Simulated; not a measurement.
Results of a calculation; reference values are marked as such.
Exchange energies: the exact (Fock) value of the Kohn-Sham orbitals and density-functional approximations, as 100 (|E| - |E exact|)/|E exact|, negative where the magnitude is too small. Species: Mo [Kr] 4d5 5s1; Kr [Kr]; O+ [He] 2s2 2p3. Code: a radial shooting solver on a logarithmic mesh with Libxc functionals. Model: non-relativistic Kohn-Sham, exchange-only LDA, spin-polarised, spherical densities, point nucleus. Every spin shell is full or empty, so the densities are truly spherical. Functionals are evaluated on that one density, not self-consistently.

exact (hartree): Mo -119.645; Kr -93.6237; O+ -7.83854
LDA: Mo -5.15; Kr -5.50; O+ -10.35
PBE: Mo -0.38; Kr -0.39; O+ -0.75
PBEsol: Mo -2.35; Kr -2.49; O+ -4.37
PW86: Mo -0.04; Kr +0.06; O+ +0.63
AM05: Mo -4.77; Kr -5.06; O+ -8.52
revTPSS: Mo -0.83; Kr -0.78; O+ -0.06
r2SCAN: Mo -0.03; Kr 0.00; O+ -0.04
MS2: Mo -0.47; Kr -0.41; O+ +0.36
TASK: Mo -2.30; Kr -2.40; O+ -2.56
MVS: Mo +0.07; Kr +0.07; O+ -0.23

Run times: 3 timed runs behind this needed 0.13 to 0.28 s of wall time each, on one thread (processor not recorded).
